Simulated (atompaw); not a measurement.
**LDA (PW92) PAW (atompaw) dataset for hydrogen, scalar-relativistic all-electron reference.**

```json
{
  "Element": "H (Z = 1)",
  "Generator": "atompaw 4.2.0.5",
  "Type": "PAW",
  "Functional": "LDA (PW92)",
  "Relativity": "scalar-relativistic",
  "Frozen core": "none",
  "Valence charge": "1",
  "Reference configuration": "1s1",
  "Partial waves": "1s (bound): rc 1.45 bohr; 1s channel at 0.25 Ry: rc 1.30 bohr; 2p channel at 0.15 Ry: rc 1.45 bohr",
  "Local potential": "troulliermartins scheme with l = 2 at 0.5 Ry, radius 1.45 bohr",
  "Core correction": "none",
  "Augmentation charge": "sinc compensation charge, radius 1.10 bohr; PAW radius 1.45 bohr; waves and projectors: custom polynom vanderbiltortho"
}
```

**Question.** Estimate the cutoffs (Ry, on a coarse ladder) from which the occupation-weighted sum of valence levels, in a spherical-Bessel basis at the reference potential, stays within 10 and 1 mRy of its value at 400 Ry.

**Answer.** 10 Ry and 18 Ry.

**Question.** Does the potential have ghost states?

**Answer.** No extra level below or beside the all-electron valence levels (s, p, d, f tested).

**Question.** Is the overlap operator S = 1 + Σ q|β⟩⟨β| positive definite (Bessel basis up to 400 Ry)?

**Answer.** Yes: its lowest eigenvalue is 0.85 (s channel).

Timing: the atompaw run behind this needed 0.33 s (wall time) on one thread (processor not recorded).
